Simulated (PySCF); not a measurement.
These 2 structures share the formula C6H9N. Method used: PBE0-D3(BJ)/def2-SVP geometry optimisation, gas phase (PySCF). One conformer each; no zero-point energy, no entropy. No frequencies were run at this level. Point groups hold within 0.08 Å.

Question: Order them by energy at this level, lowest first, and give relative energies in kcal/mol.
A. `[NH2:1][C@H:2]1[CH:3]=[CH:4][CH:5]=[CH:6][CH2:7]1` with H–N1–C2–C3 176° and -67°, N1–C2–C3–C4 160°, C3–C4–C5–C6 -14°, C5–C6–C7–C2 31°, N1–C2–C7–C6 -170°
B. `[H]/[N:7]=[CH:6]/[C:4](=[CH:3]/[CH:2]=[CH2:1])[CH3:5]` with C1–C2–C3–C4 180°, C3–C4–C6–N7 180°

Answer: A (0.0), B (11.3).

As drawn, the higher has a C=N bond, which the lower lacks.

```json
{"SMILES": "N[C@H]1C=CC=CC1", "E (Eh)": "-288.22865", "E rel (kcal/mol)": "0.0", "dipole (D)": "1.36", "point group": "C1", "A, B, C (MHz)": "5007, 2461, 1733"}
{"SMILES": "[H]/N=C/C(C)=C/C=C", "E (Eh)": "-288.21060", "E rel (kcal/mol)": "11.3", "dipole (D)": "1.61", "point group": "Cs", "A, B, C (MHz)": "7367, 1306, 1117"}
```

How do the relative energies change in single points at B3LYP/def2-SVPD (no added dispersion term) on the same geometries?

```tsv
SMILES	PBE0-D3(BJ)/def2-SVP (kcal/mol)	B3LYP/def2-SVPD (kcal/mol)	shift
N[C@H]1C=CC=CC1	0.0	0.0	0.0
[H]/N=C/C(C)=C/C=C	11.3	5.3	-6.0
```

Each column counts from its own lowest isomer. The order is unchanged; the largest shift is 6.0 kcal/mol.

As an exercise, what shares would exp(−E/RT) give at 2000 K from these electronic energies alone (no entropy, no degeneracies)?

RT = 3.974 kcal/mol: N[C@H]1C=CC=CC1 94.5 %, [H]/N=C/C(C)=C/C=C 5.5 %.

Wall time of the runs with 16 atoms in the input: PBE0-D3(BJ)/def2-SVP geometry optimisation (2 runs), 63 to 81 s each; TDDFT B3LYP/def2-SVPD (2 runs), 68 s to 3.9 min each. They ran on one thread (processor not recorded). Each time covers all that its run computed.
